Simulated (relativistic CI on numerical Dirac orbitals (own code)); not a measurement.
Sensitivity of the levels of Am⁴⁶⁺ to α

These numbers are calculated, not measured: Dirac-Coulomb-Breit CI, orbitals from a KLI potential per configuration, derivatives by finite differences, unscaled Slater integrals, QED left out (own radial code, finite nucleus).

CI space (outside the closed core [Ar] 3d10 4p6 4d10): 4s2 4f3, 4s2 4f2 5s, 4s2 4f2 5p, 4s2 4f 5s2, 4s 4f4, 4s2 4f 5s 5p, 4s2 4f2 5d, 4s2 4f 5p2. Levels of other configurations are missing.

With x = (α/α₀)² − 1 an excitation energy changes as ω = ω₀ + qx; K = 2q/ω₀ is the relative enhancement. Terms are leading LS components, so labels can repeat.

Lowest level 4s2 4f3 4I°_9/2.

| Level | ω₀ (cm⁻¹) | q (cm⁻¹) |
| --- | --- | --- |
| 4s2 4f3 2D°_3/2 | 67010 | 2683 |
| 4s2 4f3 4G°_5/2 | 107129 | 9321 |
| 4s2 4f3 4I°_11/2 | 124327 | 130300 |
| 4s2 4f3 2G°_9/2 | 160106 | 125800 |
| 4s2 4f3 2K°_13/2 | 178126 | 139900 |
| 4s2 4f3 4F°_5/2 | 185022 | 131300 |
| 4s2 4f3 4S°_3/2 | 186695 | 132400 |
| 4s2 4f3 2G°_7/2 | 187619 | 130400 |
| 4s2 4f3 2K°_15/2 | 209591 | 136900 |
| 4s2 4f3 4G°_7/2 | 216467 | 138200 |
| 4s2 4f3 4D°_1/2 | 238137 | 131600 |
| 4s2 4f3 2I°_11/2 | 238770 | 133400 |
| 4s2 4f3 4D°_5/2 | 239777 | 127100 |

At this charge energies of transitions that change n are usually good to better than 1 %, and those within a shell (Δn = 0) to a few per cent.

**Question.** Which transition from the lowest level has the largest |K|?

**Answer.** 4s2 4f3 4I°_11/2 at 124327 cm⁻¹, K = 2.1.
